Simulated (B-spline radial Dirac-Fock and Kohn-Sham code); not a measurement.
## X-ray scattering factor of At²⁶⁺

System: the At²⁶⁺ ion in the configuration 1s2 2s2 2p6 3s2 3p6 3d10 4s2 4p6 4d10 4f13.

Level of theory: Dirac-Fock orbitals of the configuration average with a finite nucleus; a radial B-spline solver. f₀ is the Fourier transform of the spherical electron density, S the Waller-Hartree incoherent function, and s = sin θ/λ. The electron scattering factor follows from the Mott-Bethe formula f_e = 0.023934 Å⁻¹·(Z − f₀)/s².

```
s (Å⁻¹)      f₀       S  f_e (Å)
      0  59.000   0.000        –
   0.05  58.891   0.079  249.959
    0.1  58.565   0.313   63.270
   0.15  58.028   0.698   28.691
    0.2  57.288   1.223   16.581
   0.25  56.359   1.875   10.968
    0.3  55.254   2.642    7.911
   0.35  53.990   3.505    6.059
    0.4  52.587   4.448    4.849
   0.45  51.066   5.455    4.011
    0.5  49.447   6.509    3.404
    0.6  46.002   8.700    2.593
    0.7  42.420  10.920    2.080
    0.8  38.850  13.099    1.726
    0.9  35.419  15.194    1.465
      1  32.218  17.187    1.263
    1.1  29.312  19.072    1.102
    1.2  26.731  20.854    0.968
    1.4  22.557  24.154    0.763
    1.6  19.555  27.161    0.612
    1.8  17.439  29.921    0.499
      2  15.911  32.446    0.413
    2.5  13.245  37.696    0.275
      3  11.019  41.543    0.197
    3.5   9.021  44.369    0.148
      4   7.428  46.542    0.116
      5   5.537  49.717    0.076
      6   4.639  51.921    0.053
```

f₀ starts at the number of electrons, 59, and has fallen to half at s ≈ 1.09 Å⁻¹. The sum of ⟨r²⟩ over the electrons is 5.937 bohr². For an ion f_e diverges as s goes to zero, because of the net charge.

Values without a named source are computed, but for edge energies of neutral atoms, which are taken from tables.
